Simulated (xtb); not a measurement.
xtb input (GFN2-xTB):

```bash
xtb mol.xyz --gfn 2 --ohess tight --chrg -1 --uhf 0
```
mol.xyz:
```
15

C     -2.62326843     0.30024266    -0.33229143
C     -1.39298907    -0.54693223     0.08491620
C     -0.08263176     0.23928874    -0.03149841
O     -0.02292559     1.36440503    -0.45827032
C      1.16792191    -0.59961802     0.35428012
C      2.43708822     0.26107581     0.22464677
H     -2.67324349     1.17511595     0.33430416
H     -2.49335583     0.59896102    -1.34075082
H     -3.54955504    -0.28574939    -0.16596036
H     -1.32446318    -1.47736578    -0.49145779
H      1.02192013    -0.86354491     1.43378885
H      1.21989340    -1.44111297    -0.25927961
H      3.30605011    -0.32778567     0.50158929
H      2.36341007     1.17763085     0.86158319
H      2.55503091     0.56709270    -0.83164917
```

Output:

```
           -------------------------------------------------
          |                Calculation Setup                |
           -------------------------------------------------

           -------------------------------------------------
          |                 G F N 2 - x T B                 |
           -------------------------------------------------

        Reference                      10.1021/acs.jctc.8b01176
      * Hamiltonian:
        H0-scaling (s, p, d)           1.850000    2.230000    2.230000
        zeta-weighting                 0.500000
      * Dispersion:
        s8                             2.700000
        a1                             0.520000
        a2                             5.000000
        s9                             5.000000
      * Repulsion:
        kExp                           1.500000    1.000000
        rExp                           1.000000
      * Coulomb:
        alpha                          2.000000
        third order                    shell-resolved
        anisotropic                    true
        a3                             3.000000
        a5                             4.000000
        cn-shift                       1.200000
        cn-exp                         4.000000
        max-rad                        5.000000

          ...................................................
          :                      SETUP                      :
          :.................................................:
          :  # basis functions                  33          :
          :  # atomic orbitals                  33          :
          :  # shells                           21          :
          :  # electrons                        36          :
          :  max. iterations                   250          :
          :  Hamiltonian                  GFN2-xTB          :
          :  restarted?                      false          :
          :  GBSA solvation                  false          :
          :  PC potential                    false          :
          :  electronic temp.          300.0000000     K    :
          :  accuracy                    1.0000000          :
          :  -> integral cutoff          0.2500000E+02      :
          :  -> integral neglect         0.1000000E-07      :
          :  -> SCF convergence          0.1000000E-05 Eh   :
          :  -> wf. convergence          0.1000000E-03 e    :
          :  Broyden damping             0.4000000          :
          :  net charge                         -1          :
          :  unpaired electrons                  0          :
          ...................................................

 iter      E             dE          RMSdq      gap      omega  full diag
   1    -19.6037841 -0.196038E+02  0.425E+00    3.91       0.0  T
   2    -19.6593171 -0.555330E-01  0.261E+00    2.46       1.0  T
   3    -19.6945270 -0.352098E-01  0.174E+00    3.56       1.0  T
   4    -19.7159686 -0.214417E-01  0.639E-01    2.90       1.0  T
   5    -19.7158867  0.819039E-04  0.155E-01    2.84       1.0  T
   6    -19.7160718 -0.185059E-03  0.548E-02    2.90       1.0  T
[...]
   1 H    6 C           9     1.0933787     1.1013741     1.0862556
   6 C    6 C           2     1.4428445     1.5248166     1.3608724

           -------------------------------------------------
          |               Frequency Printout                |
           -------------------------------------------------
 projected vibrational frequencies (cm⁻¹)
eigval :       -0.00    -0.00    -0.00     0.00     0.00     0.00
eigval :       12.77   147.73   165.23   201.83   237.94   270.07
eigval :      409.70   541.10   598.04   676.71   811.94   823.22
eigval :      987.26  1026.10  1042.04  1054.88  1079.18  1106.10
eigval :     1203.43  1246.60  1291.18  1373.86  1388.05  1411.66
eigval :     1487.70  1504.07  1506.20  1516.29  1525.93  1698.97
eigval :     2798.38  2849.24  2915.68  2916.72  2935.47  2965.83
eigval :     3001.96  3015.90  3022.82
 reduced masses (amu)
   1: 10.38   2: 10.65   3: 10.60   4: 11.16   5: 12.15   6: 10.69   7:  9.29   8:  5.37
   9:  5.06  10:  3.25  11:  8.95  12:  9.69  13:  9.22  14:  9.29  15:  6.94  16:  7.51
  17:  3.04  18:  8.75  19:  6.10  20:  4.37  21:  4.41  22:  5.91  23:  8.10  24:  9.19
Molecule has no symmetry elements
It seems to be the C1 point group
  25:  6.10  26:  3.60  27:  4.72  28:  4.35  29:  3.17  30:  7.53  31:  1.92  32:  1.64
  33:  1.57  34:  1.64  35:  1.83  36: 11.87  37:  1.91  38:  1.44  39:  1.82  40:  1.84
  41:  1.51  42:  1.77  43:  1.76  44:  1.69  45:  1.62
 IR intensities (km·mol⁻¹)
   1:  4.65   2:  7.79   3:  7.37   4:  6.78   5: 12.37   6:  4.11   7:  3.14   8:  2.15
   9:  0.56  10:  1.36  11: 10.50  12: 12.47  13:  3.58  14: 16.17  15:  8.83  16:  4.63
  17:  2.78  18: 22.66  19: 42.60  20:  0.89  21:  6.73  22: 15.69  23:  1.74  24: 17.82
  25: 65.80  26:  3.29  27:  3.55  28: 72.03  29: 10.91  30: 67.69  31:  4.70  32:  0.01
  33:  0.75  34:  1.21  35: 50.12  36:405.21  37:195.05  38:271.84  39: 99.76  40:103.24
  41:121.14  42:214.49  43: 84.32  44: 47.53  45: 45.10
 Raman intensities (Ä⁴*amu⁻¹)
   1:  0.00   2:  0.00   3:  0.00   4:  0.00   5:  0.00   6:  0.00   7:  0.00   8:  0.00
   9:  0.00  10:  0.00  11:  0.00  12:  0.00  13:  0.00  14:  0.00  15:  0.00  16:  0.00
  17:  0.00  18:  0.00  19:  0.00  20:  0.00  21:  0.00  22:  0.00  23:  0.00  24:  0.00
  25:  0.00  26:  0.00  27:  0.00  28:  0.00  29:  0.00  30:  0.00  31:  0.00  32:  0.00
  33:  0.00  34:  0.00  35:  0.00  36:  0.00  37:  0.00  38:  0.00  39:  0.00  40:  0.00
  41:  0.00  42:  0.00  43:  0.00  44:  0.00  45:  0.00
 output can be read by thermo (or use thermo option).
 writing <g98.out> molden fake output.
 recommended (thermochemical) frequency scaling factor: 1.0
           -------------------------------------------------
          |             Thermodynamic Functions             |
           -------------------------------------------------

c1  symmetry found (for desy threshold:  0.10E+00) used in thermo

          ...................................................
          :                      SETUP                      :
          :.................................................:
          :  # frequencies                          39      :
          :  # imaginary freq.                       0      :
          :  linear?                             false      :
          :  only rotor calc.                    false      :
          :  symmetry                               c1      :
          :  rotational number                       1      :
          :  scaling factor                  1.0000000      :
          :  rotor cutoff                   50.0000000 cm⁻¹ :
          :  imag. cutoff                  -20.0000000 cm⁻¹ :
          :.................................................:

    mode    ω/cm⁻¹     T·S(HO)/kcal·mol⁻¹    T·S(FR)/kcal·mol⁻¹   T·S(vib)
   ------------------------------------------------------------------------
       1     12.77    -2.24376 (  0.42%)    -1.45894 ( 99.58%)    -1.46226
       2    147.73    -0.80538 ( 98.70%)    -0.73544 (  1.30%)    -0.80447
       3    165.23    -0.74210 ( 99.17%)    -0.70229 (  0.83%)    -0.74177
       4    201.83    -0.63100 ( 99.62%)    -0.64305 (  0.38%)    -0.63104
       5    237.94    -0.54211 ( 99.81%)    -0.59431 (  0.19%)    -0.54221
       6    270.07    -0.47577 ( 99.88%)    -0.55680 (  0.12%)    -0.47587
   ------------------------------------------------------------------------

   temp. (K)  partition function   enthalpy   heat capacity  entropy
                                   cal/mol     cal/K/mol   cal/K/mol   J/K/mol
 298.15  VIB   292.                 3076.087     19.106     18.975
         ROT  0.165E+06              888.752      2.981     26.860
         INT  0.483E+08             3964.840     22.087     45.834
         TR   0.760E+27             1481.254      4.968     39.220
         TOT                        5446.0937    27.0553    85.0544   355.8674

       T/K    H(0)-H(T)+PV         H(T)/Eh          T*S/Eh         G(T)/Eh
   ------------------------------------------------------------------------
    298.15    0.867890E-02    0.133449E+00    0.404121E-01    0.930370E-01
   ------------------------------------------------------------------------

         :::::::::::::::::::::::::::::::::::::::::::::::::::::
         ::                  THERMODYNAMIC                  ::
Note: The following floating-point exceptions are signalling: IEEE_UNDERFLOW_FLAG IEEE_DENORMAL
normal termination of xtb
         :::::::::::::::::::::::::::::::::::::::::::::::::::::
         :: total free energy         -19.429727138424 Eh   ::
         ::.................................................::
         :: total energy              -19.522764183427 Eh   ::
         :: zero point energy           0.124770211170 Eh   ::
         :: G(RRHO) w/o ZPVE           -0.031733166168 Eh   ::
         :: G(RRHO) contrib.            0.093037045003 Eh   ::
         :::::::::::::::::::::::::::::::::::::::::::::::::::::

optimized geometry written to: xtbopt.xyz

           -------------------------------------------------
          | TOTAL ENERGY              -19.522764183427 Eh   |
          | TOTAL ENTHALPY            -19.389315069529 Eh   |
          | TOTAL FREE ENERGY         -19.429727138424 Eh   |
          | GRADIENT NORM               0.000100926403 Eh/α |
          | HOMO-LUMO GAP               4.570209595687 eV   |
           -------------------------------------------------

------------------------------------------------------------------------
------------------------------------------------------------------------
 total:
 SCF:
 ANC optimizer:
 analytical hessian:
```
